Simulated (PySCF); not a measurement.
Isomers of C5H6F2O. Theory: PBE0-D3(BJ)/def2-SVP geometry optimisation, gas phase (PySCF 2.14.0). Energies are electronic, without zero-point or thermal terms, for one conformer each. No frequencies were run at this level. Point groups hold within 0.08 Å.

Question: Order them by energy at this level, lowest first, and give relative energies in kcal/mol.
A. `[F:1][CH2:2][C:3]1=[CH:4][CH2:5][O:6][C@H:7]1[F:8]` with F1–C2–C3–C4 3°
B. `[CH2:1]=[C:2]1[CH2:3][C@@H:4]1[O:5][CH:6]([F:7])[F:8]` with C3–C4–O5–C6 -149°, C4–O5–C6–F7 78°
C. `[CH2:1]=[CH:2]/[CH:3]=[CH:4]/[O:5][CH:6]([F:7])[F:8]` with C1–C2–C3–C4 -179°, C3–C4–O5–C6 -16°, C4–O5–C6–F7 -167°
D. `[F:1][CH:2]([F:3])/[CH:4]=[CH:5]/[C@@H:6]1[CH2:7][O:8]1` with F1–C2–C4–C5 5°, C4–C5–C6–C7 69°
E. `[F:1][CH:2]([F:3])[O:4][C@:5]12[CH2:6][C@H:7]1[CH2:8]2` with F1–C2–O4–C5 170°, C2–O4–C5–C6 -102°
F. `[F:1][CH:2]([F:3])/[CH:4]=[CH:5]\[C@@H:6]1[CH2:7][O:8]1` with F1–C2–C4–C5 157°, C4–C5–C6–C7 61°
G. `[F:1][CH:2]([F:3])[C@H:4]1[CH:5]=[CH:6][CH2:7][O:8]1` with F1–C2–C4–C5 -52°

Answer: A (0.0), G (0.0), C (7.8), D (22.6), F (23.9), B (25.8), E (28.9).

As drawn, the lowest has a C=C bond outside aromatic rings, which the highest lacks; the highest has a three-membered ring and two fluorines on one carbon, which the lowest lacks. Neighbours under 2.5 kcal/mol apart (FCC1=CCO[C@H]1F and FC(F)[C@H]1C=CCO1; FC(F)/C=C/[C@@H]1CO1 and FC(F)/C=C\[C@@H]1CO1; FC(F)/C=C\[C@@H]1CO1 and C=C1C[C@@H]1OC(F)F) can change places with a better method, another conformer or zero-point energy. FC(F)/C=C/[C@@H]1CO1 and FC(F)/C=C\[C@@H]1CO1 are stereoisomers, 1.3 kcal/mol apart in the conformers taken.

```tsv
SMILES	E (Eh)	E rel (kcal/mol)	dipole (D)	point group	A, B, C (MHz)
FCC1=CCO[C@H]1F	-468.17969	0.0	1.39	C1	3477, 1575, 1173
FC(F)[C@H]1C=CCO1	-468.17963	0.0	1.68	C1	4083, 1575, 1478
C=C/C=C/OC(F)F	-468.16730	7.8	1.91	C1	5842, 898.4, 814.5
FC(F)/C=C/[C@@H]1CO1	-468.14374	22.6	1.83	C1	5156, 957.6, 881.7
FC(F)/C=C\[C@@H]1CO1	-468.14162	23.9	3.30	C1	3888, 1359, 1190
C=C1C[C@@H]1OC(F)F	-468.13851	25.8	2.62	C1	4069, 1393, 1100
FC(F)O[C@]12C[C@H]1C2	-468.13359	28.9	2.03	C1	4793, 1317, 1158
```

Q: How do the relative energies change in single points at PBE0/pcSseg-1 (no added dispersion term) on the same geometries?

A: 
| SMILES | PBE0-D3(BJ)/def2-SVP (kcal/mol) | PBE0/pcSseg-1 (kcal/mol) | shift |
| --- | --- | --- | --- |
| FCC1=CCO[C@H]1F | 0.0 | 0.0 | 0.0 |
| FC(F)[C@H]1C=CCO1 | 0.0 | 0.4 | +0.4 |
| C=C/C=C/OC(F)F | 7.8 | 7.5 | -0.3 |
| FC(F)/C=C/[C@@H]1CO1 | 22.6 | 20.8 | -1.8 |
| FC(F)/C=C\[C@@H]1CO1 | 23.9 | 22.7 | -1.2 |
| C=C1C[C@@H]1OC(F)F | 25.8 | 26.6 | +0.8 |
| FC(F)O[C@]12C[C@H]1C2 | 28.9 | 31.2 | +2.3 |

Each column counts from its own lowest isomer. The order is unchanged; the largest shift is 2.3 kcal/mol.

Q: As an exercise, what shares would exp(−E/RT) give at 298.15 K from these electronic energies alone (no entropy, no degeneracies)?

A: RT = 0.592 kcal/mol: FCC1=CCO[C@H]1F 51.8 %, FC(F)[C@H]1C=CCO1 48.2 %, C=C/C=C/OC(F)F under 0.1 %, FC(F)/C=C/[C@@H]1CO1 under 0.1 %, FC(F)/C=C\[C@@H]1CO1 under 0.1 %, C=C1C[C@@H]1OC(F)F under 0.1 %, FC(F)O[C@]12C[C@H]1C2 under 0.1 %.

Wall time of the runs with 14 atoms in the input: PBE0/pcSseg-1 NMR shielding (7 runs), 15 to 21 s each; PBE0-D3(BJ)/def2-SVP geometry optimisation (7 runs), 48 to 80 s each. They ran on one thread (processor not recorded). Each time covers all that its run computed.
